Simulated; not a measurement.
Gas-phase reaction R1 → P1, each structure at its B3LYP-D3(BJ)/def2-TZVP stationary point, reached from a drawn start; harmonic modes at that level show minima.
R1, H2O3S (SMILES O.O=[S+][O-]) (charge 0, multiplicity 1):
```xyz
6

O      1.23458    -1.42343     0.48283
S     -0.00004    -1.45016    -0.25964
O     -1.23438    -1.42328     0.48329
O     -0.00012     1.24088    -0.57274
H      0.76929     1.52815    -0.06711
H     -0.76933     1.52785    -0.06663
```
P1, H2O3S (SMILES O=S(O)O) (charge 0, multiplicity 1):
```
atom    x (Å)    y (Å)    z (Å)
----  -------  -------  -------
O      0.8507  -0.1920   1.2272
S      0.8138  -0.0544  -0.2228
O     -0.2498  -1.1754  -0.7464
O     -0.0199   1.3171  -0.5158
H     -0.8334  -1.4222  -0.0076
H     -0.5613   1.5271   0.2654
```

P less R. No zero-point or thermal terms. One arrangement of each flexible species, with no search for the lowest. No counterpoise correction.

Correlated levels freeze the cores.

Programs: an electronic-structure code with Gaussian orbitals. Each number belongs to the level named beside it.

Total energies in hartree:

| structure | PBE/def2-TZVPPD | PBE0/def2-TZVPPD | CCSD(T)/aug-cc-pV(T+d)Z |
|---|---|---|---|
| R1 | -624.795346 | -624.804238 | -624.355502 |
| P1 | -624.786925 | -624.801201 | -624.344866 |

Task: Work out the reaction energy at each level in kcal/mol (1 hartree = 627.50947 kcal/mol), and say how far PBE/def2-TZVPPD lies from CCSD(T)/aug-cc-pV(T+d)Z.

Result: 
- PBE/def2-TZVPPD: (-624.786925) − (-624.795346) = 0.008421 hartree = 5.28 kcal/mol
- PBE0/def2-TZVPPD: (-624.801201) − (-624.804238) = 0.003037 hartree = 1.91 kcal/mol
- CCSD(T)/aug-cc-pV(T+d)Z: (-624.344866) − (-624.355502) = 0.010636 hartree = 6.67 kcal/mol
PBE/def2-TZVPPD less CCSD(T)/aug-cc-pV(T+d)Z: -1.39 kcal/mol. CCSD(T)/aug-cc-pV(T+d)Z is the level counted from, the highest shown, and no exact or measured value.
